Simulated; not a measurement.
All-electron atom: Ac4+ in [Xe] 4f14 5d9.75 6s2 6p5 5f0.25 (fractional occupations, a model configuration). Method: scalar-relativistic Kohn-Sham, LDA (Slater exchange, Perdew-Wang correlation), spin-polarised, spherical densities, finite nucleus; open shells are filled with parallel spins first (spin-orbit coupling, left out, can overturn this in heavy ions); Fermi nuclear charge, rms radius 5.6697 fm; computed with a radial shooting solver on a logarithmic mesh with Libxc functionals.

Normalised radial functions P(r) = r R(r), r in bohr:

```
   r/bohr * 6p up, o 5f down (the largest magnitude, 0.881, reaches the edge; | marks zero, & curves that meet)
 0.002198                             &
 0.002979                             &
 0.004037                             o*
 0.005471                             o*
 0.007414                             o*
  0.01005                             o *
  0.01362                             o  *
  0.01846                             o   *
  0.02481                             o    *
  0.03363                             o    *
  0.04558                             o  *
  0.06177                             *o
  0.08372                         *   |  o
   0.1135                      *      |    o
   0.1538                         *   |       o
   0.2084                             |    *     o
   0.2802                             |         * o
   0.3797                             |  *   o
   0.5146                   *      o  |
   0.6974              o*             |
   0.9452     o                       *
    1.281   o                         |                  *
    1.736       o                     |                          *
    2.353               o             |                   *
    3.163                      o      |       *
    4.287                           o | *
    5.811                             &
    7.875                             &
```

6p up: eigenvalue -53.448 eV, 4 radial nodes at r = 0.0622, 0.177, 0.411, 0.946 bohr, <r> = 1.86 bohr, 90 % of the charge inside 2.64 bohr. 5f down (empty): eigenvalue -33.147 eV, 1 radial node at r = 0.472 bohr, <r> = 1.56 bohr, 90 % of the charge inside 2.46 bohr.

Timing: the calculation behind this took 0.32 s on one thread of Arm Neoverse V2. The host was shared with other jobs, which can slow a run.
